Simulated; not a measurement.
A set of 12 reactions (ligand exchange), with CCSD(T)/CBS values in kJ/mol:

```json
{"reaction": "`C[SiH2]N[PH][AlH2]` + `SS` → `C[SiH2]SS` + `N[PH][AlH2]`", "ΔE": "-6.3"}
{"reaction": "`[F][Zr]([F])([F])[Br]` + `CNC` → `C[N](C)[Zr]([F])([F])[F]` + HBr", "ΔE": "85.4"}
{"reaction": "`BN[SiH](F)F` + `CN[SiH2]O` → `CN([SiH2]O)[SiH](F)F` + `BN`", "ΔE": "-21.3"}
{"reaction": "`CO[SiH2]C` + `F[SiH](F)S` → `CO[SiH2]S[SiH](F)F` + CH₄", "ΔE": "-77.6"}
{"reaction": "`CBCOC` + `NC[SiH3]` → `CBNC[SiH3]` + `COC`", "ΔE": "-142.7"}
{"reaction": "`C[SiH2]C[SiH2]Cl` + `FCS` → `FCS[SiH2]Cl` + `C[SiH2]C`", "ΔE": "-46.1"}
{"reaction": "`[OH][InH][NH][SiH3]` + CH₃NH₂ → `C[NH][InH][OH]` + `N[SiH3]`", "ΔE": "20.5"}
{"reaction": "`NB[SiH2]Cl` + `CBN` → `CBNBN` + `[SiH3]Cl`", "ΔE": "-89.7"}
{"reaction": "`[SnH3][SnH3]` + NH₃ → `[NH2][SnH3]` + `[SnH4]`", "ΔE": "84.8"}
{"reaction": "`BN[SiH](F)F` + `C=N` → `BN=C` + `N[SiH](F)F`", "ΔE": "16.5"}
{"reaction": "`B[O][Al]([Cl])[Cl]` + CH₃NH₂ → `C[NH][Al]([Cl])[Cl]` + `BO`", "ΔE": "31.8"}
{"reaction": "`BC(O)[SiH2]C` + HCl → `C[SiH2]Cl` + `BCO`", "ΔE": "-98.7"}
```

Program: an electronic-structure code. Geometries: PBE0-D4/def2-TZVP. ΔE: electronic, gas phase. CCSD(T)/CBS adds triple-zeta CCSD(T) − MP2 to the extrapolated MP2 energy (def2 sets, frozen cores). This one scheme is used for every species. Functionals use def2-TZVPP. B3LYP here is the variant with VWN-RPA as its local correlation; programs differ in this. Elements past krypton have def2 core potentials. For Br, In, Sn, Zr outer-core shells are correlated without core-valence functions, which leaves a few kJ/mol of doubt a bond. Scalar relativity is left out up to krypton. Each species was taken in one conformer, which may not be the lowest. Close contacts that the SMILES don't draw, and that count in the energies: O···B 1.68 Å in `BCO`.

Give the mean, mean absolute and largest difference (level minus CCSD(T)/CBS, kJ/mol) for: PBE-D4, PBE0-D4, B3LYP-D4, ωB97M-V, B2PLYP, PBE, r2SCAN, PBE0, B3LYP, HF/def2-TZVPP, MP2/def2-TZVPP, HF/def2-QZVPP, HF/CBS(def2), CCSD/CBS(def2). (Estimate.)

The calculation gave: 
```json
{"level": "PBE-D4", "mean": "-2.7", "mean absolute": "6.0", "largest": "-21.6"}
{"level": "PBE0-D4", "mean": "-1.0", "mean absolute": "3.9", "largest": "-13.0"}
{"level": "B3LYP-D4", "mean": "-1.6", "mean absolute": "3.3", "largest": "-13.2"}
{"level": "ωB97M-V", "mean": "-0.9", "mean absolute": "2.2", "largest": "-6.7"}
{"level": "B2PLYP", "mean": "-0.9", "mean absolute": "3.5", "largest": "-7.7"}
{"level": "PBE", "mean": "-1.7", "mean absolute": "6.2", "largest": "-23.1"}
{"level": "r2SCAN", "mean": "-2.1", "mean absolute": "3.9", "largest": "-18.1"}
{"level": "PBE0", "mean": "-0.1", "mean absolute": "4.7", "largest": "-14.3"}
{"level": "B3LYP", "mean": "0.0", "mean absolute": "4.9", "largest": "-15.6"}
{"level": "HF/def2-TZVPP", "mean": "5.0", "mean absolute": "10.4", "largest": "27.4"}
{"level": "MP2/def2-TZVPP", "mean": "-2.5", "mean absolute": "2.9", "largest": "-6.8"}
{"level": "HF/def2-QZVPP", "mean": "5.4", "mean absolute": "10.9", "largest": "28.1"}
{"level": "HF/CBS(def2)", "mean": "5.4", "mean absolute": "11.0", "largest": "28.2"}
{"level": "CCSD/CBS(def2)", "mean": "1.3", "mean absolute": "1.6", "largest": "3.0"}
```

The largest T1 diagnostic in the set is 0.016, for `BN=C` (customary mark 0.02).

CCSD(T)/CBS is a level of theory with its own doubt, and the functionals carry their triple-zeta basis error, so these figures describe this set and don't rank the functionals.

Wall times of runs on species here (2 to 15 atoms): PBE-D4/def2-TZVPP single point (46 runs), 0.25 to 7 s each on 2 to 4 threads, plus one NVIDIA H100 GPU for 4 of the runs; B3LYP-D4/def2-TZVPP single point (46 runs), 0.25 to 9 s each on 2 to 4 threads, plus one NVIDIA H100 GPU for 4 of the runs; wB97M-V/def2-TZVPP single point (46 runs), 0.8 to 21 s each on 2 to 4 threads, plus one NVIDIA H100 GPU for 4 of the runs; CCSD(T)/def2-QZVPP single point (12 runs), 0.95 to 49 s each on 2 to 4 threads, plus one NVIDIA H100 GPU for 2 of the runs; PBE0-D4/def2-TZVP relaxation (46 runs), 0.65 s to 2.4 min each on 2 to 4 threads, plus one NVIDIA H100 GPU for 4 of the runs; PBE0-D4/def2-TZVP vibrational analysis (38 runs), 1.5 s to 4.6 min each on 2 to 4 threads, plus one NVIDIA H100 GPU for one of the runs. They ran on various AMD EPYC, Arm Neoverse and Intel Xeon processors (where recorded). Some hosts and some GPUs were shared with other jobs. The program was a development build.
